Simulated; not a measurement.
Calculated with an electronic-structure code (gas phase, PBE0-D4/def2-TZVP geometries, no zero-point term in ΔE). CCSD(T)/CBS adds triple-zeta CCSD(T) − MP2 to the extrapolated MP2 energy (def2 sets, frozen cores). DFT in def2-TZVPP. B3LYP here is the variant with VWN-RPA as its local correlation; programs differ in this. For Se outer-core shells are correlated without core-valence functions, which leaves a few kJ/mol of doubt a bond. Scalar relativity is left out up to krypton. Each species was taken in one conformer, which may not be the lowest.

Reaction (formal exchange of groups at the Se–C bond): `BC/N=C/[SeH]` + `[NH]1[AlH][SiH2]1` → `[SeH][SiH]1[NH][AlH]1` + `BCN=C`

```
             level  ΔE (kJ/mol)  difference from CCSD(T)/CBS
           PBE0-D4       -103.1                          4.0
          B3LYP-D4        -99.1                          8.0
           ωB97M-V       -104.0                          3.1
            B2PLYP        -99.8                          7.3
               PBE        -96.4                         10.7
            r2SCAN       -100.3                          6.8
              PBE0       -102.2                          4.9
             B3LYP        -97.4                          9.7
     HF/def2-TZVPP       -107.2                         -0.1
    MP2/def2-TZVPP       -102.7                          4.4
SCS-MP2/def2-TZVPP       -100.2                          6.9
    MP2/def2-QZVPP       -106.0                          1.1
SCS-MP2/def2-QZVPP       -103.2                          3.9
      HF/CBS(def2)       -106.8                          0.3
     MP2/CBS(def2)       -108.6                         -1.5
    CCSD/CBS(def2)       -108.1                         -1.0
       CCSD(T)/CBS       -107.1                            0
```

Largest T1 diagnostic among the species: 0.015.

In def2-TZVPP, CCSD(T) changes the Hartree–Fock value by +6.0 kJ/mol (the triples alone add +1.0 kJ/mol) and MP2 changes it by +4.6 kJ/mol. From PBE to PBE0 (25 % exact exchange), in def2-TZVPP and without D4, ΔE moves by −5.8 kJ/mol.

CCSD(T)/CBS has its own doubt, a few kJ/mol and more with outer-core shells, so smaller differences from it don't rank the levels.

Wall times of runs on species here (7 to 11 atoms): PBE0-D4/def2-TZVPP single point (4 runs), 2.4 to 3.7 s each; B3LYP-D4/def2-TZVPP single point (4 runs), 3.4 to 6 s each; wB97M-V/def2-TZVPP single point (4 runs), 9 to 14 s each; MP2/def2-QZVPP single point (4 runs), 11 to 32 s each; CCSD(T)/def2-TZVPP single point (4 runs), 20 s to 4.5 min each; PBE0-D4/def2-TZVP vibrational analysis (3 runs), 59 s to 2.1 min each. They ran on 2 to 4 threads of Arm Neoverse V1 or Arm Neoverse V2. The hosts were shared with other jobs. The program was a development build.
